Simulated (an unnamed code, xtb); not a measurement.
One start, two levels: AlBF6, start arrangement: two monomers face to face.

```xyz
8

Al    -0.4713    -0.9990    -1.0515
B      0.4713     0.9990     1.0515
F     -0.5652     0.3105    -2.2535
F     -1.8881    -1.3881    -0.0468
F      1.0395    -1.9193    -0.8542
F     -0.7255     1.7280     0.8952
F      0.5457    -0.0383     2.0036
F      1.5936     1.3072     0.2556
```
Charge 0, spin multiplicity 1.

With GFN2-xTB as run in xtb the first stationary point (saddle of order 2, 75i, 75i cm⁻¹; C3v, probably held by the symmetry of the start) lies 34.6 kcal/mol below the start; after following the imaginary mode down by a further 8.48 kcal/mol, the atoms rearrange to a network that is three-dimensional, 7 bonds (1 Al with 4 neighbours, 1 B with 3 neighbours, 5 F with 1 neighbour, 1 F with 2 neighbours); point group Cs.

Problem. What does PBE0-D3(BJ)/def2-TZVP, restricted (unnamed code) give from the same start?

Solution. A different structure: the first stationary point (no bound minimum reached, the pieces drift apart) lies 42.6 kcal/mol below the start; the intended bonds are there; point group Cs.
Bonds (Å): Al1–F3 1.629, Al1–F4 1.629, Al1–F5 1.629, B2–F6 1.311, B2–F7 1.311, B2–F8 1.311; angles (°): F3–Al1–F4 120.0, F3–Al1–F5 120.0, F4–Al1–F5 120.0, F6–B2–F7 120.0, F6–B2–F8 120.0, F7–B2–F8 120.0; closest contact between the pieces: F5···F8 15.51. PBE0-D3(BJ): Another start of this set ends 19.1 kcal/mol lower at this level (three-dimensional, 8 bonds (1 Al with 4 neighbours, 1 B with 4 neighbours, 4 F with 1 neighbour, 2 F with 2 neighbours); C2v).
PBE0-D3(BJ): Distances between the pieces and their soft modes are only loosely converged. Bonds are judged by distance (1.2 times the sum of covalent radii, 1.32 for bridging hydrogen, 1.5 where pieces are held stiffly; atoms across a flat four-ring of two O, N, S or halogen bridges, and doubly bridged s-block atoms, are not joined).
